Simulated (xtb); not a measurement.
xtb input (GFN2-xTB):

```bash
xtb mol.xyz --gfn 2 --sp --chrg -1 --uhf 0
```
mol.xyz:
```
3

Si    -0.08497619    -0.52288476     0.02360404
O     -0.03550231     1.04350028    -0.04212334
H      1.47368503    -1.02761551     0.00653007
```

Output:

```
-----------------------------------------------------------
     |                   =====================                   |
     |                           x T B                           |
     |                   =====================                   |
     |                         S. Grimme                         |
     |          Mulliken Center for Theoretical Chemistry        |
     |                    University of Bonn                     |
      -----------------------------------------------------------

   xtb is free software: you can redistribute it and/or modify it under
   the terms of the GNU Lesser General Public License as published by
   the Free Software Foundation, either version 3 of the License, or
   (at your option) any later version.

   xtb is distributed in the hope that it will be useful,
   but WITHOUT ANY WARRANTY; without even the implied warranty of
   MERCHANTABILITY or FITNESS FOR A PARTICULAR PURPOSE.  See the
   GNU Lesser General Public License for more details.

   Cite this work as:
   * C. Bannwarth, E. Caldeweyher, S. Ehlert, A. Hansen, P. Pracht,
     J. Seibert, S. Spicher, S. Grimme, WIREs Comput. Mol. Sci., 2020, 11,
     e01493. DOI: 10.1002/wcms.1493

   for GFN2-xTB:
   * C. Bannwarth, S. Ehlert and S. Grimme., J. Chem. Theory Comput., 2019,
     15, 1652-1671. DOI: 10.1021/acs.jctc.8b01176
   for GFN1-xTB:
   * S. Grimme, C. Bannwarth, P. Shushkov, J. Chem. Theory Comput., 2017,
     13, 1989-2009. DOI: 10.1021/acs.jctc.7b00118
   for GFN0-xTB:
   * P. Pracht, E. Caldeweyher, S. Ehlert, S. Grimme, ChemRxiv, 2019, preprint.
     DOI: 10.26434/chemrxiv.8326202.v1
   for GFN-FF:
   * S. Spicher and S. Grimme, Angew. Chem. Int. Ed., 2020, 59, 15665-15673.
     DOI: 10.1002/anie.202004239

   for ALPB and GBSA implicit solvation:
   * S. Ehlert, M. Stahn, S. Spicher, S. Grimme, J. Chem. Theory Comput.,
     2021, 17, 4250-4261. DOI: 10.1021/acs.jctc.1c00471

   for ddCOSMO and CPCM-X implicit solvation:
   * M. Stahn, S. Ehlert, S. Grimme, J. Phys. Chem. A,
     2023, XX, XXXX-XXXX. DOI: 10.1021/acs.jpca.3c04382

   for DFT-D4:
   * E. Caldeweyher, C. Bannwarth and S. Grimme, J. Chem. Phys., 2017,
     147, 034112. DOI: 10.1063/1.4993215
   * E. Caldeweyher, S. Ehlert, A. Hansen, H. Neugebauer, S. Spicher,
     C. Bannwarth and S. Grimme, J. Chem. Phys., 2019, 150, 154122.
     DOI: 10.1063/1.5090222
   * E. Caldeweyher, J.-M. Mewes, S. Ehlert and S. Grimme, Phys. Chem. Chem. Phys.
     2020, 22, 8499-8512. DOI: 10.1039/D0CP00502A

   for sTDA-xTB:
   * S. Grimme and C. Bannwarth, J. Chem. Phys., 2016, 145, 054103.
     DOI: 10.1063/1.4959605

   in the mass-spec context:
   * V. Asgeirsson, C. Bauer and S. Grimme, Chem. Sci., 2017, 8, 4879.
     DOI: 10.1039/c7sc00601b
   * J. Koopman and S. Grimme, ACS Omega 2019, 4, 12, 15120-15133.
     DOI: 10.1021/acsomega.9b02011

   for metadynamics refer to:
   * S. Grimme, J. Chem. Theory Comput., 2019, 155, 2847-2862
     DOI: 10.1021/acs.jctc.9b00143

   for SPH calculations refer to:
   * S. Spicher and S. Grimme, J. Chem. Theory Comput., 2021, 17, 1701-1714
     DOI: 10.1021/acs.jctc.0c01306

   for ONIOM refer to:
   * C. Plett, A. Katbashev, S. Ehlert, S. Grimme, M. Bursch,
     Phys. Chem. Chem. Phys., 2023, 25, 17860-17868. DOI: 10.1039/D3CP02178E

   for DIPRO refer to:
   * J. Kohn, N. Gildemeister, S. Grimme, D. Fazzi, A. Hansen,
     J. Chem. Phys., 2023, just accepted.

   for PTB refer to:
   * S. Grimme, M. Mueller, A. Hansen, J. Chem. Phys., 2023, 158, 124111.
     DOI: 10.1063/5.0137838

   with help from (in alphabetical order)
   P. Atkinson, C. Bannwarth, F. Bohle, G. Brandenburg, E. Caldeweyher
   M. Checinski, S. Dohm, S. Ehlert, S. Ehrlich, I. Gerasimov, C. Hölzer
   A. Katbashev, J. Kohn, J. Koopman, C. Lavigne, S. Lehtola, F. März, M. Müller,
   F. Musil, H. Neugebauer, J. Pisarek, C. Plett, P. Pracht, F. Pultar,
   J. Seibert, P. Shushkov, S. Spicher, M. Stahn, M. Steiner, T. Strunk,
   J. Stückrath, T. Rose, and J. Unsleber

   ID    Z sym.   atoms
    1   14 Si     1
    2    8 O      2
    3    1 H      3

           -------------------------------------------------
          |                Calculation Setup                |
           -------------------------------------------------

           -------------------------------------------------
          |                 G F N 2 - x T B                 |
           -------------------------------------------------

        Reference                      10.1021/acs.jctc.8b01176
      * Hamiltonian:
        H0-scaling (s, p, d)           1.850000    2.230000    2.230000
        zeta-weighting                 0.500000
      * Dispersion:
        s8                             2.700000
        a1                             0.520000
        a2                             5.000000
        s9                             5.000000
      * Repulsion:
        kExp                           1.500000    1.000000
        rExp                           1.000000
      * Coulomb:
        alpha                          2.000000
        third order                    shell-resolved
        anisotropic                    true
        a3                             3.000000
        a5                             4.000000
        cn-shift                       1.200000
        cn-exp                         4.000000
        max-rad                        5.000000

          ...................................................
          :                      SETUP                      :
          :.................................................:
          :  # basis functions                  15          :
          :  # atomic orbitals                  14          :
          :  # shells                            6          :
          :  # electrons                        12          :
          :  max. iterations                   250          :
          :  Hamiltonian                  GFN2-xTB          :
          :  restarted?                      false          :
          :  GBSA solvation                  false          :
          :  PC potential                    false          :
          :  electronic temp.          300.0000000     K    :
          :  accuracy                    1.0000000          :
          :  -> integral cutoff          0.2500000E+02      :
          :  -> integral neglect         0.1000000E-07      :
          :  -> SCF convergence          0.1000000E-05 Eh   :
          :  -> wf. convergence          0.1000000E-03 e    :
          :  Broyden damping             0.4000000          :
          :  net charge                         -1          :
          :  unpaired electrons                  0          :
          ...................................................

 iter      E             dE          RMSdq      gap      omega  full diag
   1     -6.4788851 -0.647889E+01  0.188E+01    2.06       0.0  T
   2     -6.4802527 -0.136758E-02  0.126E+01    2.27       1.0  T
   3     -6.4736340  0.661868E-02  0.348E+00    2.43       1.0  T
   4     -6.4802644 -0.663037E-02  0.210E+00    2.48       1.0  T
   5     -6.4825981 -0.233374E-02  0.418E-01    2.57       1.0  T
   6     -6.4824985  0.996268E-04  0.517E-01    2.57       1.0  T
   7     -6.4825886 -0.900636E-04  0.129E-01    2.58       1.0  T
   8     -6.4826027 -0.141071E-04  0.478E-02    2.58       1.2  T
   9     -6.4826040 -0.129399E-05  0.607E-03    2.58       9.5  T
  10     -6.4826040 -0.376603E-07  0.201E-03    2.58      28.7  T
  11     -6.4826040 -0.455089E-08  0.428E-05    2.58    1349.9  T
  12     -6.4826040 -0.637712E-12  0.202E-05    2.58    2852.6  T

   *** convergence criteria satisfied after 12 iterations ***

         #    Occupation            Energy/Eh            Energy/eV
      -------------------------------------------------------------
         1        2.0000           -0.3919409             -10.6653
         2        2.0000           -0.2656114              -7.2277
         3        2.0000           -0.1604041              -4.3648
         4        2.0000           -0.1401544              -3.8138
         5        2.0000           -0.1327408              -3.6121
         6        2.0000           -0.0411858              -1.1207 (HOMO)
         7                          0.0537287               1.4620 (LUMO)
         8                          0.1348893               3.6705
         9                          0.2073365               5.6419
        10                          0.2509507               6.8287
        11                          0.3362092               9.1487
       ...                                ...                  ...
        14                          1.0970900              29.8533
      -------------------------------------------------------------
                  HL-Gap            0.0949145 Eh            2.5828 eV
             Fermi-level            0.0062714 Eh            0.1707 eV

 SCC (total)                   0 d,  0 h,  0 min,  0.004 sec
 SCC setup                      ...        0 min,  0.000 sec (  6.420%)
 Dispersion                     ...        0 min,  0.000 sec (  1.470%)
 classical contributions        ...        0 min,  0.000 sec (  1.233%)
 integral evaluation            ...        0 min,  0.001 sec ( 13.005%)
 iterations                     ...        0 min,  0.002 sec ( 58.064%)
 molecular gradient             ...        0 min,  0.001 sec ( 13.367%)
 printout                       ...        0 min,  0.000 sec (  5.934%)

         :::::::::::::::::::::::::::::::::::::::::::::::::::::
         ::                     SUMMARY                     ::
         :::::::::::::::::::::::::::::::::::::::::::::::::::::
         :: total energy              -6.458719360591 Eh    ::
         :: gradient norm              0.033065220148 Eh/a0 ::
         :: HOMO-LUMO gap              2.582754872455 eV    ::
         ::.................................................::
         :: SCC energy                -6.482604006243 Eh    ::
         :: -> isotropic ES            0.201500028903 Eh    ::
         :: -> anisotropic ES         -0.000264689924 Eh    ::
         :: -> anisotropic XC         -0.013082163280 Eh    ::
         :: -> dispersion             -0.002458608044 Eh    ::
         :: repulsion energy           0.023884645652 Eh    ::
         :: add. restraining           0.000000000000 Eh    ::
         :: total charge              -1.000000000000 e     ::
         :::::::::::::::::::::::::::::::::::::::::::::::::::::

           -------------------------------------------------
          |                Property Printout                |
           -------------------------------------------------

    * Orbital Energies and Occupations

         #    Occupation            Energy/Eh            Energy/eV
      -------------------------------------------------------------
         1        2.0000           -0.3919409             -10.6653
         2        2.0000           -0.2656114              -7.2277
         3        2.0000           -0.1604041              -4.3648
         4        2.0000           -0.1401544              -3.8138
         5        2.0000           -0.1327408              -3.6121
         6        2.0000           -0.0411858              -1.1207 (HOMO)
         7                          0.0537287               1.4620 (LUMO)
         8                          0.1348893               3.6705
         9                          0.2073365               5.6419
        10                          0.2509507               6.8287
        11                          0.3362092               9.1487
        12                          0.3584403               9.7537
        13                          0.6161768              16.7670
        14                          1.0970900              29.8533
      -------------------------------------------------------------
Note: The following floating-point exceptions are signalling: IEEE_DENORMAL
normal termination of xtb
                  HL-Gap            0.0949145 Eh            2.5828 eV
             Fermi-level            0.0062714 Eh            0.1707 eV

     #   Z          covCN         q      C6AA      α(0)
     1  14 Si       1.565     0.138   200.333    30.140
     2   8 O        0.771    -0.683    28.301     7.130
     3   1 H        0.794    -0.455    82.670    14.292

 Mol. C6AA /au·bohr⁶  :        788.926038
 Mol. C8AA /au·bohr⁸  :      29800.440785
 Mol. α(0) /au        :         51.562085

Wiberg/Mayer (AO) data.
largest (>0.10) Wiberg bond orders for each atom

 ---------------------------------------------------------------------------
     #   Z sym  total        # sym  WBO       # sym  WBO       # sym  WBO
 ---------------------------------------------------------------------------
     1  14 Si   2.689 --     2 O    1.936     3 H    0.753
     2   8 O    1.976 --     1 Si   1.936
     3   1 H    0.793 --     1 Si   0.753
 ---------------------------------------------------------------------------

Topologies differ in total number of bonds
Writing topology from bond orders to xtbtopo.mol

molecular dipole:
                 x           y           z       tot (Debye)
 q only:       -1.244      -0.599       0.055
   full:       -0.296      -0.304       0.020       1.078
molecular quadrupole (traceless):
                xx          xy          yy          xz          yz          zz
 q only:       -1.409       3.861      -2.470      -0.030       0.168       3.880
  q+dip:       -0.539       2.205      -3.332       0.017       0.244       3.871
   full:       -1.023       0.826      -5.708       0.155       0.493       6.731

           -------------------------------------------------
          | TOTAL ENERGY               -6.458719360591 Eh   |
          | GRADIENT NORM               0.033065220148 Eh/α |
          | HOMO-LUMO GAP               2.582754872455 eV   |
           -------------------------------------------------

------------------------------------------------------------------------
------------------------------------------------------------------------
 total:
 SCF:
```
